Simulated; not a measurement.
Values are calculated unless marked as measured or tabulated.
Kinetic energies: the exact non-interacting value of the Kohn-Sham orbitals and orbital-free approximations, in hartree. Species: Al3+ [Ne]; Rg [Rn] 5f14 6d10 7s1. Code: a radial shooting solver on a logarithmic mesh with Libxc functionals. Model: non-relativistic Kohn-Sham, r2SCAN, spin-polarised, spherical densities, point nucleus; meta-GGA in the generalised Kohn-Sham scheme. Every spin shell is full or empty, so the densities are truly spherical. Functionals are evaluated on that one density, not self-consistently.

[
 {"functional": "exact", "Al3+": "240.061", "Rg": "40075.5"},
 {"functional": "Thomas-Fermi", "Al3+": "221.71", "Rg": "38417"},
 {"functional": "von Weizsacker", "Al3+": "156.87", "Rg": "12705"},
 {"functional": "TF + vW/5", "Al3+": "253.09", "Rg": "40958"},
 {"functional": "APBEK", "Al3+": "240.91", "Rg": "40099"},
 {"functional": "revAPBEK", "Al3+": "241.91", "Rg": "40145"},
 {"functional": "PG1", "Al3+": "306.55", "Rg": "44464"},
 {"functional": "DePristo-Kress", "Al3+": "240.47", "Rg": "39998"},
 {"functional": "Ernzerhof", "Al3+": "241.16", "Rg": "39899"}
]

Of two timed runs behind this, the shorter took 0.16 s of wall time and the longer 0.57 s, on one thread (processor not recorded).
